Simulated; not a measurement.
Computed with an electronic-structure code on PBE0-D4/def2-TZVP structures; ΔE is electronic, products minus reactants. CBS: MP2 limit from def2 TZ/QZ plus the TZ coupled-cluster correction, frozen cores. DFT in def2-TZVPP. For Ga outer-core shells are correlated without core-valence functions, which leaves a few kJ/mol of doubt a bond. Scalar relativity is left out up to krypton. One conformer a species, not always the lowest.

`F[SiH2][GaH2]` + `CN([SiH3])[SiH2]O` → `CN([SiH2]O)[SiH2]F` + `[SiH3][GaH2]`  (redistribution)

| species | PBE0 energy (Eh) |
| --- | --- |
| `F[SiH2][GaH2]` | -2316.20796 |
| `CN([SiH3])[SiH2]O` | -752.21115 |
| `CN([SiH2]O)[SiH2]F` | -851.48546 |
| `[SiH3][GaH2]` | -2216.94933 |

Work out ΔE.

ΔE = (-851.48546) + (-2216.94933) − (-2316.20796) − (-752.21115) = -0.01568 Eh = -9.8 kcal/mol. CCSD(T)/CBS gives -10.0 kcal/mol.

Largest T1 diagnostic among the species: 0.013.

In def2-TZVPP, CCSD(T) changes the Hartree–Fock value by −1.0 kcal/mol (the triples alone add −0.2 kcal/mol) and MP2 changes it by −0.9 kcal/mol.

Wall times of runs on species here: PBE0-D4/def2-TZVP vibrational analysis (3 runs), 40 s to 2.9 min each. They ran on 2 threads of Intel Xeon 6975P-C (where recorded), plus one NVIDIA H100 GPU for one of the runs. Some shared hosts and GPUs; development build.
